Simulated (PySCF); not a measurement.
C4H5F, SMILES C(#C)[C@H](C)F. Heavy atoms are numbered as in [CH:1]#[C:2][C@H:3]([CH3:4])[F:5]. Hydrogens are named by the atom that carries them.

Geometry optimised at PBE0-D3(BJ)/def2-SVP. The structure was generated by enumeration; whether it is a known compound was not checked.

Computed with PBE/def2-TZVP (PySCF).

ESP charges are fitted to the potential on shells at 1.4 to 2.0 van der Waals radii. Atomic charges (e), one atom of each kind:

```tsv
atom	meta-Löwdin	IAO	Mulliken	ESP fit
C1 (CH)	-0.19	-0.22	(withheld)	-0.42
C2	-0.05	-0.04	(withheld)	-0.06
C3 (CH)	0.20	0.17	(withheld)	0.46
C4 (CH3)	-0.35	-0.44	-0.32	-0.54
F5	-0.30	-0.31	-0.19	-0.25
H on C1	0.18	0.20	(withheld)	0.31
H on C3	0.13	0.16	0.09	0.03
H on C4	0.13	0.16	0.13	0.17
```

Question: Fill in the missing entries. (The exact figures need the calculation; the answer reports its results.)

Answer: 
- C1 (CH), Mulliken: -0.10
- C2, Mulliken: -0.04
- C3 (CH), Mulliken: 0.02
- H on C1, Mulliken: 0.16

Computed Mayer and Wiberg (Löwdin basis) orders of the bonds:
| bond | Mayer | Wiberg |
|---|---|---|
| C1–C2 | 2.70 | 2.95 |
| C2–C3 | 1.12 | 1.24 |
| C3–C4 | 1.02 | 1.26 |
| C3–F5 | 1.12 | 1.64 |
